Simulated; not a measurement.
Results of a calculation; reference values are marked as such.
Task: The mean radii <r> (bohr) of the occupied orbitals of an atom or ion are listed with their occupations. Code: a radial shooting solver on a logarithmic mesh with Libxc functionals. Model: non-relativistic Kohn-Sham, PBEsol, spin-unpolarised, spherical densities, point nucleus.

| orbital | occ. | <r> |
|---|---|---|
| 1s | 2 | 0.01575 |
| 2s | 2 | 0.06578 |
| 2p | 6 | 0.05543 |
| 3s | 2 | 0.1630 |
| 3p | 6 | 0.1543 |
| 3d | 10 | 0.1334 |
| 4s | 2 | 0.3409 |
| 4p | 6 | 0.3387 |
| 4d | 10 | 0.3313 |
| 4f | 14 | 0.3105 |
| 5s | 1 | 0.6250 |

Name the element and its charge.

Result: Z = 96, curium, charge +35: Cm35+ in [Kr] 4d10 4f14 5s1. The 1s radius gives Z: for a bare nucleus <r> = 1.5/Z, 0.01562 bohr for Z = 96, and screening makes it slightly larger (0.01575 here). The occupations add up to 61, and the charge is Z minus that.

The run behind this took 0.14 s (wall time) on one thread (processor not recorded).
